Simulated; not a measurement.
Reactions of `N#[C][GeH3]`.

Gas-phase electronic energies from the program, PBE0-D4/def2-TZVP geometries. CCSD(T)/CBS is the MP2 limit (def2-TZVPP, def2-QZVPP) plus CCSD(T) − MP2 in def2-TZVPP, frozen cores. This one scheme is used for every species, atoms too. Functionals use def2-TZVPP. B3LYP here is the variant with VWN-RPA as its local correlation; programs differ in this. Open shells (•) are unrestricted, without spin–orbit coupling. Spin–orbit coupling would lower the free atoms: a little for F. def2 core potentials past Kr. Bonds to Ge, Te are less sure, by a few kJ/mol each and by 10 to 20 or more in all where they break to atoms, as the def2 sets lack core-valence functions. Scalar relativity is left out up to krypton. One conformer a species, not always the lowest.

```
                                                       reaction  CCSD(T)/CBS(def2) (eV)
`N#[C][GeH3]` + `F[C](F)F`• → `N#[C][GeH2]`• + trifluoromethane                   -0.99
                   `N#[C][GeH3]` + CH₃OH → `C[O][GeH3]` + `C#N`                       ?
     `N#[C][GeH3]` + `[CH3][AlH2]` → `[CH3][AlH][GeH3]` + `C#N`                   -0.08
 `N#[C][GeH3]` + `BN[SiH](F)F` → `B[NH][GeH3]` + `N#C[SiH](F)F`                    0.63
                `N#[C][GeH3]` + `[CH3]`• → `N#[C][GeH2]`• + CH₄                   -0.92
                      `N#[C][GeH3]` + F• → `N#[C][GeH2]`• + H–F                   -2.21
    `N#[C][GeH3]` + `F[SiH]1CN1` → `F[SiH]1C[N]1[GeH3]` + `C#N`                   -0.01
          `N#[C][GeH3]` + `OC[TeH]` → `[GeH3][O]C[TeH]` + `C#N`                    0.07
                  `N#[C][GeH3]` + silanol → `N#CO[SiH3]` + GeH₄                       ?
     `N#[C][GeH3]` + `CO[SiH](F)OC` → `CO[Si](F)(C#N)OC` + GeH₄                       ?
```

Problem. Fill in the missing values. (Best estimate.)

Solution. The program gave: `N#[C][GeH3]` + CH₃OH → `C[O][GeH3]` + `C#N`: +0.04 eV; `N#[C][GeH3]` + silanol → `N#CO[SiH3]` + GeH₄: +1.14 eV; `N#[C][GeH3]` + `CO[SiH](F)OC` → `CO[Si](F)(C#N)OC` + GeH₄: -0.19 eV.

Largest T1 diagnostic: 0.020, for `N#[C][GeH2]`•.

Wall-clock times of runs on species here (2 to 14 atoms): PBE0-D4/def2-TZVPP single point (24 runs), 0.15 to 24 s each on 2 to 4 threads, plus one NVIDIA H100 GPU for 2 of the runs; CCSD(T)/def2-QZVPP single point (9 runs), 0.75 s to 6.2 min each on 2 to 4 threads, plus one NVIDIA H100 GPU for one of the runs. They ran on various AMD EPYC, Arm Neoverse and Intel Xeon processors (where recorded). Some hosts and some GPUs were shared, and the program was a development build.
